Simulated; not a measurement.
Energy difference 5 R1 → P1, each structure at its B3LYP-D3(BJ)/def2-TZVP stationary point, reached from a drawn start (curvature not checked).
R1: H2O (SMILES O), charge 0, multiplicity 1.
P1, H10O5 (SMILES O.O.O.O.O) (charge 0, multiplicity 1, Z-matrix in Å and degrees):
```
O
H 1 0.9614
H 1 0.9929 2 106.93
O 3 1.6953 1 170.94 2 -147.76
H 4 0.9624 3 115.96 1 -109.69
H 4 0.9896 5 105.76 3 -115.08
O 6 1.7166 4 168.06 5 98.69
H 7 0.9615 6 122.66 4 137.66
H 7 0.9892 8 106.73 6 117.39
O 9 1.7363 7 167.21 8 -122.31
H 10 0.9707 9 102.09 7 19.88
H 10 0.9750 11 101.75 1 40.14
O 12 1.9655 10 145.95 11 -16.42
H 13 0.9617 12 123.36 10 113.15
H 13 0.9760 14 106.51 12 100.15
```

P less R. No zero-point or thermal terms. One arrangement of each flexible species, with no search for the lowest. No counterpoise correction.

Correlated levels freeze the cores.

Codes used: the program. All values are computed, each at the level named.

Total energies in hartree:

```
structure  PBE/def2-TZVPPD  B3LYP/def2-TZVPPD  CCSD(T)/aug-cc-pVDZ
---------  ---------------  -----------------  -------------------
R1              -76.383563         -76.469448           -76.273845
P1             -381.975257        -382.397847          -381.427330
```

Question: Work out the reaction energy at each level in kJ/mol (1 hartree = 2625.49964 kJ/mol), and say how far PBE/def2-TZVPPD lies from CCSD(T)/aug-cc-pVDZ.

Answer: 
- PBE/def2-TZVPPD: (-381.975257) − 5 × (-76.383563) = -0.057442 hartree = -150.8 kJ/mol
- B3LYP/def2-TZVPPD: (-382.397847) − 5 × (-76.469448) = -0.050607 hartree = -132.9 kJ/mol
- CCSD(T)/aug-cc-pVDZ: (-381.427330) − 5 × (-76.273845) = -0.058105 hartree = -152.6 kJ/mol
PBE/def2-TZVPPD less CCSD(T)/aug-cc-pVDZ: 1.8 kJ/mol. CCSD(T)/aug-cc-pVDZ is the level counted from, the highest shown, and no exact or measured value.
